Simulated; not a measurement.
The numbers below are computed, except where a source is named.
Numerical settings for the americium ion Am+, [Rn] 5f7 7s1. Level of theory: Dirac Kohn-Sham, PBE, spin-unpolarised, spherical densities, finite nucleus; open shells fill j = l - 1/2 first; Fermi nuclear charge, rms radius 5.9048 fm (a radial shooting solver on a logarithmic mesh with Libxc functionals). The defaults (mesh step 0.008 in ln r, mesh end at 40 bohr or more with all orbitals vanishing there, Anderson mixing 0.5 over 9 steps, residual threshold near 1e-9 with the energy settled to 1e-9 hartree or 1e-11 of itself, here a cap of 91 iterations) give E = -30495.934 hartree and 5f7/2 at -7.880 eV in 14 iterations. Run on one thread of a shared host, so times are rough (Arm Neoverse V1): 0.21 s of CPU time, 0.21 s wall, 14 iterations on 2398 mesh points. One setting is changed at a time: mesh step in ln r 0.02; mesh step in ln r 0.005; mesh step in ln r 0.012; residual threshold 1e-13; residual threshold 0.01; mixing 0.2; linear mixing, mixing 0.5; linear mixing, mixing 0.8; mixing history 20; iteration cap 5. Which runs fail to converge, and which converge to a wrong energy?

Answer. Not converged within the cap: linear mixing, mixing 0.8; iteration cap 5. No run marked as converged misses the energy by more than 1 mhartree.
